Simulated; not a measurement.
Computed with an electronic-structure code on PBE0-D4/def2-TZVP structures; ΔE is electronic, products minus reactants. CCSD(T)/CBS adds triple-zeta CCSD(T) − MP2 to the extrapolated MP2 energy (def2 sets, frozen cores). DFT in def2-TZVPP. No spin–orbit coupling; open shells (•) take unrestricted orbitals. Each species was taken in one conformer, which may not be the lowest.

Reaction (homolysis of the C–Si bond): `O[SiH2]C[SiH](O)O` → `[CH2][SiH2]O`• + `O[SiH]O`•

`O[SiH2]C[SiH](O)O`:

Z-matrix (Å, degrees):
```
Si
C 1 1.851
O 1 1.666 2 105.6
H 1 1.490 2 112.7 3 119.0
H 1 1.489 2 111.4 3 -119.6
Si 2 1.869 1 115.1 3 49.3
H 2 1.095 1 108.8 3 -71.5
H 2 1.096 1 108.8 3 172.2
H 3 0.958 1 117.7 2 171.7
O 6 1.646 2 104.6 1 -136.3
O 6 1.639 2 112.1 1 -13.9
H 6 1.484 2 112.7 1 104.3
H 10 0.958 6 117.0 2 177.7
H 11 0.966 6 115.3 2 -26.7
```

`[CH2][SiH2]O`•:

Z-matrix (Å, degrees):
```
Si
O 1 1.650
C 1 1.840 2 112.2
H 1 1.490 2 111.6 3 -121.4
H 1 1.485 2 104.2 3 120.7
H 2 0.958 1 117.1 3 58.2
H 3 1.087 1 122.5 2 42.2
H 3 1.086 1 122.8 2 -140.4
```

`O[SiH]O`•:

Cartesian coordinates in Å:
```
O 0.487 0.255 1.159
Si 0.351 0.015 -0.470
O -1.244 -0.155 -0.814
H 1.291 0.670 1.474
H 0.958 -1.284 -0.899
H -1.843 0.499 -0.449
```

```
         level  ΔE (kcal/mol)
       ωB97X-V          101.0
        r2SCAN           92.4
MP2/def2-TZVPP          103.0
CCSD/CBS(def2)           98.7
```

Q: What does CCSD(T)/CBS give? (Estimate.)

A: The calculation gave: +101.2 kcal/mol. The listed levels differ from it by -0.2, -8.8, 1.8, -2.5 kcal/mol.

Largest T1 diagnostic among the species: 0.015.

From PBE to PBE0 (25 % exact exchange), in def2-TZVPP and without D4, ΔE moves by +1.7 kcal/mol. In def2-TZVPP, CCSD(T) changes the Hartree–Fock value by +28.2 kcal/mol (the triples alone add +2.5 kcal/mol) and MP2 changes it by +31.8 kcal/mol; breaking electron pairs costs correlation energy, which Hartree–Fock lacks. The D4 term adds +5.2 kcal/mol with B3LYP and +2.9 kcal/mol with PBE0; it sums over pairs of atoms, weighted by their polarisabilities, and B3LYP, whose exchange is more repulsive, gets the larger term.

B3LYP here is the variant with VWN-RPA as its local correlation; programs differ in this.

CCSD(T)/CBS has its own doubt, a few kJ/mol and more with outer-core shells, so smaller differences from it don't rank the levels.

Wall times of runs on species here (6 to 14 atoms): PBE0-D4/def2-TZVPP single point (3 runs), 2.1 to 7.5 s each on 2 threads, plus one NVIDIA H100 GPU for one of the runs; wB97X-V/def2-TZVPP single point (3 runs), 3.6 to 18 s each on 2 threads, plus one NVIDIA H100 GPU for one of the runs; PBE0-D4/def2-TZVP relaxation (3 runs), 21 to 82 s each on 2 threads, plus one NVIDIA H100 GPU for one of the runs; CCSD(T)/def2-TZVPP single point (3 runs), 8 s to 1.8 min each on 2 threads, plus one NVIDIA H100 GPU for one of the runs; PBE0-D4/def2-TZVP vibrational analysis (2 runs), 63 s to 2.3 min each on 2 threads. The processor was AMD EPYC 7R13 (where recorded). Some hosts and some GPUs were shared with other jobs. The program was a development build.
